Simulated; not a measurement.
Q: Species: Pa27+. Configuration: [Kr] 4d10 4f14 5s2 5p2. Method: Dirac Kohn-Sham, LDA (Slater exchange, Perdew-Wang correlation), spin-unpolarised, spherical densities, point nucleus; open shells fill j = l - 1/2 first; computed with a radial shooting solver on a logarithmic mesh with Libxc functionals. Some entries of the table are withheld. Estimate them.

orbital  occ.  eigenvalue (eV)  <r> (bohr)
1s1/2       2        -113441.0     0.01387
2s1/2       2              (1)     0.05746
2p1/2       2              (2)     0.04660
2p3/2       4              (3)     0.05669
3s1/2       2        -5973.768      0.1495
3p1/2       2        -5632.274      0.1405
3p3/2       4        -4797.111      0.1586
3d3/2       4        -4254.985      0.1368
3d5/2       6        -4084.149      0.1421
4s1/2       2        -2014.029         (4)
4p1/2       2        -1860.450      0.3218
4p3/2       4        -1639.961      0.3570
4d3/2       4        -1394.581      0.3525
4d5/2       6        -1353.338      0.3628
4f5/2       6              (5)         (6)
4f7/2       8              (7)         (8)
5s1/2       2              (9)      0.6335
5p1/2       2        -854.1814      0.6483
5p3/2       0        -787.8126      0.7011

A: 
(1) 2s1/2 eigenvalue (eV): -21685.04
(2) 2p1/2 eigenvalue (eV): -20932.21
(3) 2p3/2 eigenvalue (eV): -17306.10
(4) 4s1/2 <r> (bohr): 0.3237
(5) 4f5/2 eigenvalue (eV): -1030.841
(6) 4f5/2 <r> (bohr): 0.3481
(7) 4f7/2 eigenvalue (eV): -1019.890
(8) 4f7/2 <r> (bohr): 0.3529
(9) 5s1/2 eigenvalue (eV): -918.4448

Timing: the calculation behind this needed 0.2 s of wall time on one thread (processor not recorded).
